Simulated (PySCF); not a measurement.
A calculated (PBEsol, PySCF 2.14, cc-pVTZ-X2C, the spin-free X2C one-electron Hamiltonian (Gaussian nucleus)) atom or ion has these occupied shells.

```tsv
shell	electrons	orbital energy (eV)	rms radius, mean of both spins (bohr)
1s α	1	-134651.1	0.0138
1s β	1	-134651.1	0.0138
2s α	1	-25799.3	0.0561
2s β	1	-25799.3	0.0561
2p α	3	-21170.2	0.0538
2p β	3	-21170.2	0.0538
3s α	1	-6651.1	0.144
3s β	1	-6650.6	0.144
3p α	3	-5378.1	0.150
3p β	3	-5377.6	0.150
3d α	5	-4281.7	0.138
3d β	5	-4281.3	0.138
4s α	1	-1759.4	0.307
4s β	1	-1759.1	0.307
4p α	3	-1341.3	0.333
4p β	3	-1341.0	0.333
4d α	5	-929.04	0.348
4d β	5	-928.70	0.348
4f α	7	-520.41	0.341
4f β	7	-519.91	0.341
5s α	1	-405.78	0.625
5s β	1	-404.20	0.625
5p α	3	-271.62	0.704
5p β	3	-269.63	0.704
5d α	5	-133.29	0.826
5d β	5	-130.93	0.826
6s α	1	-63.144	1.38
6s β	1	-60.961	1.38
6p α	3	-31.839	1.75
6p β	3	-30.145	1.75
5f α	7	-11.526	1.34
7s α	1	-9.722	3.76
5f β	3	-9.586	1.34
```

Name the element and its charge.

Cf⁺ (californium, charge +1), in [Rn] 5f10 7s1, one real determinant.
